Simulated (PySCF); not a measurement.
Job file and geometry (Å, from GFN2-xTB) of an NMR shielding run on `B[C@@H]1C[C@@]12CBOC2`, C5H10B2O, PySCF, GIAO PBE0/pcSseg-1 NMR shielding, non-relativistic, gas phase; density fitting, a coarse starting grid and PySCF grid level 2 are the driver's defaults:

```
$ OMP_NUM_THREADS=1 python probes_run.py task.json out

{"job": {"kind": "nmr", "xc": "PBE0", "basis": "pcSseg-1"}, "charge": 0, "multiplicity": 1}
B     -2.344491    -0.594454     0.590896
C     -1.227690    -0.563145    -0.460780
C     -0.051117    -1.534781    -0.361926
C      0.190656    -0.093255    -0.138050
C      0.965873     0.748974    -1.144211
B      1.920651     1.585229    -0.177508
O      1.621941     1.344584     1.097070
C      0.553689     0.428033     1.253317
H     -3.439401    -0.312679     0.290154
H     -2.109933    -0.910006     1.693421
H     -1.507238    -0.335898    -1.485670
H     -0.035727    -2.202391     0.487125
H      0.293025    -1.988278    -1.280338
H      1.483827     0.123110    -1.871923
H      0.294381     1.396346    -1.713304
H      2.778473     2.330972    -0.439430
H     -0.279584     0.957297     1.726987
H      0.883906    -0.373341     1.922515
```

Task: What does the program print?

Result: 
```
coarse grid: 14888 points
cycle   1  E = -320.9010444314  dE =  1.156e+00  |g| = 6.020e-01  |ddm| = 3.724e+00
cycle   2  E = -320.8308357349  dE =  7.021e-02  |g| = 8.807e-01  |ddm| = 1.111e+00
cycle   3  E = -320.9753630732  dE = -1.445e-01  |g| = 1.167e-01  |ddm| = 6.902e-01
cycle   4  E = -320.9779632015  dE = -2.600e-03  |g| = 3.655e-02  |ddm| = 1.143e-01
cycle   5  E = -320.9782639823  dE = -3.008e-04  |g| = 9.005e-03  |ddm| = 3.973e-02
cycle   6  E = -320.9782833682  dE = -1.939e-05  |g| = 2.805e-03  |ddm| = 1.220e-02
cycle   7  E = -320.9782851776  dE = -1.809e-06  |g| = 5.890e-04  |ddm| = 2.870e-03
final grid: 143384 points
cycle   8  E = -321.0357513139  dE = -6.060e-05  |g| = 1.135e-02  |ddm| = 4.251e-02
cycle   9  E = -321.0357233910  dE =  2.792e-05  |g| = 1.674e-02  |ddm| = 2.175e-02
cycle  10  E = -321.0357794171  dE = -5.603e-05  |g| = 1.864e-03  |ddm| = 1.298e-02
cycle  11  E = -321.0357801625  dE = -7.454e-07  |g| = 2.757e-04  |ddm| = 1.653e-03
cycle  12  E = -321.0357801766  dE = -1.409e-08  |g| = 1.029e-04  |ddm| = 3.556e-04
cycle  13  E = -321.0357801792  dE = -2.543e-09  |g| = 3.273e-05  |ddm| = 1.175e-04
cycle  14  E = -321.0357801794  dE = -2.261e-10  |g| = 8.296e-06  |ddm| = 3.428e-05
converged SCF energy = -321.0357801794

GIAO shielding tensors (ppm)
atom      isotropic    diamagn.    paramagn.     s11        s22        s33       span
  0 B       15.115     193.779    -178.663    -68.433    -14.503    128.283    196.716
  1 C      148.847     253.850    -105.003     90.158    171.875    184.508     94.351
  2 C      146.813     253.127    -106.314    121.001    156.373    163.064     42.063
  3 C      148.348     256.974    -108.626    118.816    145.667    180.562     61.746
  4 C      148.407     250.471    -102.064    124.548    140.017    180.656     56.108
  5 B       50.687     195.023    -144.335     12.793     46.175     93.094     80.301
  6 O       96.933     391.277    -294.343   -123.486    150.164    264.122    387.608
  7 C      102.030     246.237    -144.207     58.786    100.435    146.870     88.083
  8 H       23.872      30.062      -6.189     17.023     26.897     27.696     10.673
  9 H       24.578      30.939      -6.361     15.464     27.941     30.330     14.865
 10 H       29.978      33.571      -3.594     24.307     28.484     37.142     12.835
 11 H       30.130      32.930      -2.800     24.990     27.811     37.589     12.600
 12 H       30.162      32.634      -2.472     25.088     27.652     37.747     12.660
 13 H       30.084      31.158      -1.075     25.080     28.944     36.226     11.146
 14 H       29.863      31.194      -1.331     24.513     28.864     36.213     11.700
 15 H       26.355      28.943      -2.588     24.713     25.648     28.704      3.991
 16 H       27.005      30.902      -3.897     21.288     28.667     31.060      9.773
 17 H       27.035      30.505      -3.470     22.083     28.018     31.003      8.920
```

Size and cost of the density-fitted run: 186 basis functions, 50 s wall time on 1 thread of an Arm Neoverse N1, shared host; peak memory 0.84 GiB.
